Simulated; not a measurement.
Numerical settings for the fermium ion Fm+, [Rn] 5f12 7s1. Method: scalar-relativistic Kohn-Sham, PBEsol, spin-polarised, spherical densities, finite nucleus; open shells are filled with parallel spins first (spin-orbit coupling, left out, can overturn this in heavy ions); Fermi nuclear charge, rms radius 5.89 fm (estimated from 0.836 A^(1/3) + 0.57 fm); computed with a radial shooting solver on a logarithmic mesh with Libxc functionals. The defaults (mesh step 0.008 in ln r, mesh end at 40 bohr or more with all orbitals vanishing there, Anderson mixing 0.5 over 9 steps, residual threshold near 1e-9 with the energy settled to 1e-9 hartree or 1e-11 of itself, here a cap of 87 iterations) give E = -34684.503 hartree and 7s at -9.959 eV in 16 iterations. Times are rough (one thread of a shared host). Changes against that run (0 stands for a change within the tolerance of the run):

| setting | iterations | converged | E (mhartree) | e(7s) (meV) | CPU (s) |
|---|---|---|---|---|---|
| mesh step in ln r 0.2 | 4 | no | diverged | - | 0.02 |
| mesh step in ln r 0.05 | 16 | yes | +0.698 | +0.017 | 0.11 |
| mesh step in ln r 0.003 | 16 | yes | 0 | 0 | 1.2 |
| mesh end (bohr) 3 | 15 | level above zero | +1.89e+03 | +3.5e+04 | 0.37 |
| mesh end (bohr) 8 | 16 | yes | +2.03 | +102 | 0.45 |
| residual threshold 0.001 | 11 | yes | 0 | +0.0639 | 0.38 |
| residual threshold 0.01 | 11 | yes | 0 | +0.0639 | 0.38 |
| mixing 0.01 | 45 | yes | 0 | 0 | 1.1 |
| linear mixing, mixing 0.05 | 87 | no | -36.2 | -45.6 | 2.4 |
| linear mixing, mixing 1 | 87 | no | +6.79e+05 | -9.03e+05 | 7.4 |
| mixing history 20 | 19 | yes | 0 | 0 | 0.54 |
| iteration cap 2 | 2 | no | -647 | -6.8e+03 | 0.09 |

Settled on a wrong energy, with an occupied level pushed above zero by the early mesh end: mesh end (bohr) 3 (+1.89 hartree). Apart from these: settings that end as converged yet miss the energy by more than 1 mhartree: mesh end (bohr) 8 (+0.00203 hartree). A mesh that ends early acts as a hard wall.

Hardware for the timed runs behind this: one thread of Arm Neoverse N1. The machines were shared with other jobs.
